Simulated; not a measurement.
Reactions of disiloxane.

Computed with an electronic-structure code on PBE0-D4/def2-TZVP structures; ΔE is electronic, products minus reactants. CBS: MP2 limit from def2 TZ/QZ plus the TZ coupled-cluster correction, frozen cores. This one scheme is used for every species. No spin–orbit coupling; open shells (•) take unrestricted orbitals. For As, Ga outer-core shells are correlated without core-valence functions, which leaves a few kJ/mol of doubt a bond. Scalar relativity is left out up to krypton. One conformer a species, not always the lowest.

```
                                                                  reaction  MP2/CBS(def2) (kcal/mol)  CCSD/CBS(def2) (kcal/mol)
                           `[SiH3]O[SiH3]` + `BS` → `BS[SiH3]` + `O[SiH3]`                      12.5                       14.1
      `[SiH3]O[SiH3]` + `[SiH3]C[AsH2]` → `[SiH3]C[AsH][SiH3]` + `O[SiH3]`                      18.2                       19.4
          `[SiH3]O[SiH3]` + `O[SiH](O)F` → `O[Si](O)(F)[SiH3]` + `O[SiH3]`                      29.6                       28.7
        `[SiH3]O[SiH3]` + `C[CH2][AlH2]` → `C[CH2][AlH][SiH3]` + `O[SiH3]`                      25.0                       23.8
                       `[SiH3]O[SiH3]` + `[CH3]`• → `[SiH2]O[SiH3]`• + CH₄                     -15.8                      -13.1
                        `[SiH3]O[SiH3]` + `[OH]`• → `[SiH2]O[SiH3]`• + H₂O                     -33.7                      -26.1
                         `[SiH3]O[SiH3]` + `NBO` → `OBN[SiH3]` + `O[SiH3]`                      13.9                       14.4
           `[SiH3]O[SiH3]` + `CBN[SiH3]` → `CBN([SiH3])[SiH3]` + `O[SiH3]`                      15.4                       16.6
`[SiH3]O[SiH3]` + `[NH2][GaH][SiH3]` → `[SiH3][NH][GaH][SiH3]` + `O[SiH3]`                      11.7                       12.4
       `[SiH3]O[SiH3]` + `O=C([SiH3])S` → `O=C([SiH3])S[SiH3]` + `O[SiH3]`                       9.3                       11.2
```

(1) Give the CCSD(T)/CBS values in the same order. (Estimate.)

Largest T1 diagnostic: 0.017, for `O=C([SiH3])S`.

Results:

(1) The calculation gave: 13.2, 18.4, 27.7, 22.8, -14.1, -27.8, 13.9, 15.7, 11.8, 10.0 kcal/mol.

Wall-clock times of runs on species here (2 to 15 atoms): PBE0-D4/def2-TZVP relaxation (23 runs), 0.8 s to 2.7 min each on 2 to 4 threads, plus one NVIDIA H100 GPU for one of the runs; PBE0-D4/def2-TZVP vibrational analysis (19 runs), 0.8 s to 3.5 min each on 2 to 4 threads, plus one NVIDIA H100 GPU for one of the runs. They ran on various AMD EPYC, Arm Neoverse and Intel Xeon processors (where recorded). Some hosts and some GPUs were shared, and the program was a development build.
